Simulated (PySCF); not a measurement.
4-bromophenylboronic acid (SMILES OB(O)c1ccc(Br)cc1)

Geometry:
```csv
atom,x (Å),y (Å),z (Å)
O1,-3.196,-1.782,0.000
B2,-2.665,-0.639,-0.525
O3,-3.386,0.301,-1.202
C4,-1.132,-0.392,-0.338
C5,-0.518,0.758,-0.857
C6,0.845,0.988,-0.697
C7,1.612,0.051,-0.005
Br8,3.462,0.350,0.220
C9,1.035,-1.103,0.525
C10,-0.330,-1.312,0.352
H11,-4.140,-1.901,-0.132
H12,-4.324,0.117,-1.298
H13,-1.125,1.488,-1.398
H14,1.315,1.885,-1.104
H15,1.652,-1.824,1.064
H16,-0.789,-2.214,0.764
```

Computed with PySCF 2.14.0, quadratic response CAM-B3LYP/aug-cc-pVDZ first hyperpolarisability, Taylor convention, gas phase. Geometry: PBE0-D3(BJ)/def2-SVP.

The calculation is non-relativistic, which matters for the atoms heavier than Zn.

(1) Give β for the processes computed.

(2) Which lowest excitations, dipole and polarisabilities go with it?

Results:

(1) In au, Taylor convention; the vector part is βᵢ = ⅓ Σⱼ (βᵢⱼⱼ + βⱼᵢⱼ + βⱼⱼᵢ); β∥ is 3/5 of the vector part along the dipole, the dipole points from − to +:
| process | λ (nm) | β vector norm | β∥ | β HRS | depolarisation ratio |
| --- | --- | --- | --- | --- | --- |
| static β(0;0,0) | ∞ | 378.9 | -227.3 | 183.3 | 3.36 |
| second harmonic β(−2ω;ω,ω) | 1907 | 415.3 | -249.2 | 199.2 | 3.44 |
| Pockels β(−ω;ω,0) | 1907 | 390.5 | -234.3 | – | – |
| second harmonic β(−2ω;ω,ω) | 1064 | 516.2 | -309.7 | 242.8 | 3.61 |
| Pockels β(−ω;ω,0) | 1064 | 418.1 | -250.9 | – | – |

(2) S1 5.14 eV (f = 0.003); S2 5.46 eV (f = 0.317); S3 5.75 eV (f = 0.000); dipole 4.17 D; isotropic α 114.9 au static, 115.4 au at 1907 nm, 116.5 au at 1064 nm, 116.9 au at 953.5 nm, 121.7 au at 532 nm.

Time and hardware: the PySCF run behind this (16 atoms in its input) took 86 s on one thread of Arm Neoverse V2, with a peak memory of 1.4 GiB. The host was shared with other jobs, which can slow a run.
